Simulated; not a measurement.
## Abstraction of H: Se(CH3)(SiH3) + C3H8B → Se(CH3)(SiH2) + C3H9B

Species: Se(CH3)(SiH3), singlet; C3H8B `C[B]CC`, doublet; Se(CH3)(SiH2), doublet; C3H9B `CBCC`, singlet. A radical takes H: the energy is the difference in strength between the Si–H bond broken and the B–H bond made.

Shapes, held fixed at every level: PBE0-D4/def2-TZVP. Flexible molecules stand in one conformer, not always the lowest. Programs: an electronic-structure code. The zero-point and thermal change to 298 K, harmonic and unscaled (PBE0-D4/def2-TZVP), is +3.0 kJ/mol.

```csv
level,kind,ΔH(298 K) (kJ/mol),less CCSD(T)/def2-TZVPP
MP2/def2-SVP,perturbation theory,-63.9,-0.5
HF/def2-SVP,Hartree–Fock,-49.8,+13.6
HF/def2-TZVPP,Hartree–Fock,-47.7,+15.7
B3LYP-D4/def2-TZVPP,global hybrid,-67.0,-3.6
wB97X-V/def2-TZVPP,range-separated hybrid,-62.4,+1.0
B2PLYP/def2-TZVPP,double hybrid,-65.0,-1.6
CCSD/def2-TZVPP,coupled cluster or CI,-61.6,+1.8
CCSD(T)/def2-TZVPP,coupled cluster or CI,-63.4,0.0
```

The highest level, CCSD(T)/def2-TZVPP, gives ΔH(298 K) = -63.4 kJ/mol; the levels span -67.0 to -47.7. The column of differences is taken from that level and isn't an error. No measured value is set beside it here. Open shells run unrestricted. Relativity is left out for Se. Outer-core shells of Se are correlated, in sets that cover them unevenly.

Timing: 24 timed runs behind this (inputs of 8 to 13 atoms) took 4.2 s to 5.4 min of wall time each (median 12 s), on 2 to 4 threads of Arm Neoverse V1 (where recorded), plus one NVIDIA H100 GPU for one of the runs. Some hosts and some GPUs were shared, so the times are rough. The program was a development build.
